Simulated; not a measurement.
Species: C$_{5}$H$_{12}$O, charge 0, multiplicity 1. SMILES: CCC[C@H](C)O

Atoms: C1, C2, C3, C4, C5, O6, H7, H8, H9, H10, H11, H12, H13, H14, H15, H16, H17, H18. Bonds: C1-C2, C1-H7, C1-H8, C1-H9, C2-C3, C2-H10, C2-H11, C3-C4, C3-H12, C3-H13, C4-C5, C4-O6, C4-H14, C5-H15, C5-H16, C5-H17, O6-H18.

Optimised bond lengths (Å) and angles (degrees) at several levels: HF/def2-TZVP with the program; SVWN5/def2-TZVP with the program; PBE/def2-TZVP with the program; r2SCAN/def2-TZVP with the program; B3LYP-D3(BJ)/def2-TZVP with the program; PBE0/def2-TZVP with the program; wB97X-V/def2-TZVP with the program.

| coordinate | HF/def2-TZVP | SVWN5/def2-TZVP | PBE/def2-TZVP | r2SCAN/def2-TZVP | B3LYP-D3(BJ)/def2-TZVP | PBE0/def2-TZVP | wB97X-V/def2-TZVP |
|---|---|---|---|---|---|---|---|
| C1-C2 | 1.525 | 1.507 | 1.529 | 1.523 | 1.526 | 1.519 | 1.526 |
| C1-H7 | 1.086 | 1.103 | 1.101 | 1.094 | 1.093 | 1.094 | 1.095 |
| C1-H8 | 1.085 | 1.101 | 1.100 | 1.093 | 1.092 | 1.092 | 1.094 |
| C2-H10 | 1.083 | 1.104 | 1.101 | 1.093 | 1.091 | 1.093 | 1.094 |
| C2-H11 | 1.088 | 1.107 | 1.104 | 1.097 | 1.095 | 1.097 | 1.098 |
| C3-C4 | 1.521 | 1.503 | 1.526 | 1.518 | 1.521 | 1.516 | 1.521 |
| C4-C5 | 1.522 | 1.504 | 1.526 | 1.520 | 1.522 | 1.517 | 1.523 |
| C4-O6 | 1.409 | 1.415 | 1.440 | 1.433 | 1.433 | 1.421 | 1.429 |
| C2-C1-H7 | 111.1 | 111.0 | 111.1 | 111.0 | 111.0 | 111.1 | 110.9 |
| C2-C1-H8 | 111.1 | 112.1 | 111.5 | 111.5 | 111.4 | 111.5 | 111.5 |
